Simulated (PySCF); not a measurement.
# Spinor energies of Pu⁶¹⁺ (plutonium, charge +61)

Start: [Ar] 3d10 4s2 4p3; 4p1/2 filled at m_j = -1/2, +1/2; 4p3/2 filled at m_j = +3/2. Calculated with PySCF 2.14 in an uncontracted even-tempered set (16 s from 11 bohr⁻², ratio 2.8; 14 p from 14 bohr⁻², ratio 2.8; 8 d from 25 bohr⁻², ratio 2.8; 4 f from 60 bohr⁻², ratio 3): generalised Hartree-Fock with the X2C-1e Hamiltonian and a Gaussian nucleus; one run each with spin-orbit coupling (SO) switched off, then screened by Boettger's factors.

```csv
spinor shell,electrons,"ε, spin-free (eV)","ε, screened SO (eV)",weight of nominal j (screened SO),"rms radius, screened SO (bohr)"
1s1/2,2,-126308.8,-126207.7,1.000,0.0148
2s1/2,2,-26969.4,-26933.1,1.000,0.0598
2p1/2,2,-22949.8,-26112.1,1.000,0.0500
2p3/2,4,-22949.8,-21832.4,1.000,0.0598
3s1/2,2,-9496.5,-9481.1,1.000,0.151
3p1/2,2,-8358.9,-9123.9,1.000,0.143
3p3/2,4,-8358.9,-8074.1,1.000,0.161
3d3/2,4,-7416.0,-7534.6,1.000,0.139
3d5/2,6,-7416.0,-7321.7,1.000,0.143
4s1/2,2,-4552.1,-4546.9,1.000,0.314
4p1/2,2,-4164.7,-4404.4,1.000,0.304
4p3/2,1,-4164.7,-4060.4,1.000,0.325
```

```csv
quantity,spin-free,screened SO
E (hartree),-26403.74573,-26512.02759
M_J,3/2,3/2
⟨J²⟩,3.750,3.750
⟨L²⟩,0.000,2.750
⟨S²⟩,3.750,1.594
```

Each row is a mean over spinors that exchange with the open shell spreads.

Breit and QED terms are absent; they matter most for the inner s and p1/2 levels.

Densities and radii are taken from the X2C orbitals without a picture-change correction, which distorts them close to the nucleus.

Without spin-orbit coupling the j labels of p, d and f shells carry no meaning; the spin-free column gives the mean over the occupied spinors of each nl shell.

Time and hardware: of two timed runs behind this, the shorter took 7.4 s of wall time and the longer 14 s, on one thread of AMD EPYC 7R13. The hosts were shared with other jobs. Work shared with other runs, such as the integrals, isn't counted.
